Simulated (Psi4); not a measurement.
F (SMILES [F-]), charge -1, singlet (a gas-phase anion).

Psi4 was given this input:
```
memory 2 GB

molecule {
-1 1
  F     0.00000000    0.00000000    0.00000000
}

set basis pcseg-2
set freeze_core true

energy('mp2')
print_variables()
```

Question: Estimate the MP2 correlation energy that Psi4 with MP2/pcseg-2 returns for this input.

Answer: -0.2707 Eh

Question: What number of basis functions does MP2/pcseg-2 give?

Answer: 30

Question: What total energy does MP2/pcseg-2 give?

Answer: -99.715382 Ha

Fluoride is a strongly bound anion, but pcseg-2 has no diffuse functions, so its energies would still change with a basis that has them.
